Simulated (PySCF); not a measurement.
Molfile (atoms numbered from 1):
```
C4H10ClPSi2
     RDKit          3D

 18 17  0  0  0  0  0  0  0  0999 V2000
   -1.8813   -1.3881    0.6619 C   0  0  0  0  0  0  0  0  0  0  0  0
   -1.9103   -0.5548   -0.6000 C   0  0  1  0  0  0  0  0  0  0  0  0
   -3.5594    0.1313   -0.8197 Cl  0  0  0  0  0  0  0  0  0  0  0  0
   -0.7162    0.9515   -0.5691 Si  0  0  1  0  0  4  0  0  0  0  0  0
   -1.1896    2.0665    1.3221 P   0  0  0  0  0  0  0  0  0  0  0  0
    1.0181    0.3119   -0.4589 C   0  0  0  0  0  0  0  0  0  0  0  0
    2.1630   -0.0704   -0.3553 C   0  0  0  0  0  0  0  0  0  0  0  0
    3.9165   -0.6466   -0.1934 Si  0  0  0  0  0  4  0  0  0  0  0  0
   -0.8974   -1.8428    0.7648 H   0  0  0  0  0  0  0  0  0  0  0  0
   -2.0693   -0.7631    1.5348 H   0  0  0  0  0  0  0  0  0  0  0  0
   -2.6325   -2.1763    0.6338 H   0  0  0  0  0  0  0  0  0  0  0  0
   -1.7424   -1.1829   -1.4748 H   0  0  0  0  0  0  0  0  0  0  0  0
   -0.8778    1.6828   -1.8337 H   0  0  0  0  0  0  0  0  0  0  0  0
   -2.3020    2.7101    0.8053 H   0  0  0  0  0  0  0  0  0  0  0  0
   -0.3567    3.1341    1.0314 H   0  0  0  0  0  0  0  0  0  0  0  0
    3.9738   -1.6234    0.8959 H   0  0  0  0  0  0  0  0  0  0  0  0
    4.3124   -1.2582   -1.4638 H   0  0  0  0  0  0  0  0  0  0  0  0
    4.7426    0.5246    0.1070 H   0  0  0  0  0  0  0  0  0  0  0  0
  1  2  1  0
  2  3  1  0
  2  4  1  0
  4  5  1  0
  4  6  1  0
  6  7  3  0
  7  8  1  0
  1  9  1  0
  1 10  1  0
  1 11  1  0
  2 12  1  6
  4 13  1  6
  5 14  1  0
  5 15  1  0
  8 16  1  0
  8 17  1  0
  8 18  1  0
M  END
```

- σ from GIAO-PBE0/pcSseg-1
- GFN2-xTB geometry
- run in PySCF 2.14
- rapidly exchanging positions averaged, in vacuum, one conformer, relativity neglected

References, each an isolated molecule treated in the same way: ¹³C (σref 186.93) and ¹H (σref 31.72) and ²⁹Si (σref 349.16) vs TMS; HCl for ³⁵Cl (σref 949.78); H3PO4 for ³¹P (σref 318.38).

```csv
atoms,nucleus,count,δ (ppm)
H9/H10/H11,¹H,3,1.73
Cl3,³⁵Cl,1,?
C1,¹³C,1,22.8
Si4,²⁹Si,1,-39.3
P5,³¹P,1,?
Si8,²⁹Si,1,-99.0
C6,¹³C,1,?
H14/H15,¹H,2,1.28
H16/H17/H18,¹H,3,4.22
C7,¹³C,1,?
H12,¹H,1,3.69
C2,¹³C,1,47.8
H13,¹H,1,5.13
```

Task: Fill in the missing shifts.

Result: 
- C6: 118.1 ppm, alkyne carbon
- C7: 116.6 ppm, alkyne carbon
- Cl3: 126 ppm, chlorine bonded to C
- P5: -310.8 ppm, phosphorus bonded to Si, 2 H

Carbons that carry Cl, above all several Cl atoms, come out too deshielded, partly because spin–orbit coupling is missing. Shifts are as computed. Against solution values, carbons near 30 ppm lie about +3 ppm off and those near 130 ppm about +5 ppm; carbons on Cl a further +6 ppm. Of 1309 compounds with measured shifts, 239 miss one by over three times the rms of a fit or turn the order of signals round; such compounds aren't used in these exercises. Experimental scales use liquid or dissolved standards, which lie at an offset from isolated H3PO4.

The PBE0/pcSseg-1 NMR shielding run behind this (18 atoms in its input) took 47 s on one thread of Arm Neoverse V1, with a peak memory of 0.95 GiB. The host was shared with other jobs.
